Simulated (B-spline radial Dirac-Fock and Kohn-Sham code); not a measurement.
Auger decay of the N6 hole in Cf²⁺

System: californium as Cf²⁺, configuration 1s2 2s2 2p6 3s2 3p6 3d10 4s2 4p6 4d10 4f14 5s2 5p6 5d10 5f10 6s2 6p6.

Input of the calculation (task.json; shells as n, l, electrons):

```json
{"items": [{
  "Z": 98,
  "q": 2,
  "cfg": [[1, 0, 2], [2, 0, 2], [2, 1, 6], [3, 0, 2], [3, 1, 6], [3, 2, 10], [4, 0, 2], [4, 1, 6], [4, 2, 10], [4, 3, 14], [5, 0, 2], [5, 1, 6], [5, 2, 10], [5, 3, 10], [6, 0, 2], [6, 1, 6]],
  "A": 251,
  "rrms": 5.8435,
  "do": ["binding", "quiet", "decay"],
  "holes": ["K", "L1", "L2", "L3", "M1", "M2", "M3", "M4", "M5", "N1", "N2", "N3", "N4", "N5", "N6", "N7"]
}]}
```

Launch: `python xray_run.py task.json out`

The computed values come from a radial atomic solver: a relativistic independent-particle model: LDA orbitals of the hole state, radiative multipoles to third order, Auger rates from the Coulomb interaction with a continuum orbital, Dirac-Fock energies. Kinetic energies are configuration averages from the vacuum level; the two-hole energies are estimated from single-hole states.

```csv
transition,kinetic energy (eV),width (meV),share (%)
N6-O2O5,28.24,19.3,2.9
N6-O1O6,76.96,50.8,7.7
N6-O3O4,99.37,40.1,6.1
N6-O3O5,113.4,30.9,4.7
N6-O2O6,156.5,49.3,7.5
N6-O3O6,239.4,76.0,11.6
N6-O4O6,358.6,68.2,10.4
N6-O5O6,370.4,101,15.4
N6-O6O6,496.7,37.0,5.6
N6-O6O7,498.5,60.4,9.2
```

The listed channels hold 81 % of the non-radiative rate. Summed by principal shells, of 0.658 eV in all: NOO 90.6 %, NOP 9.3 %.
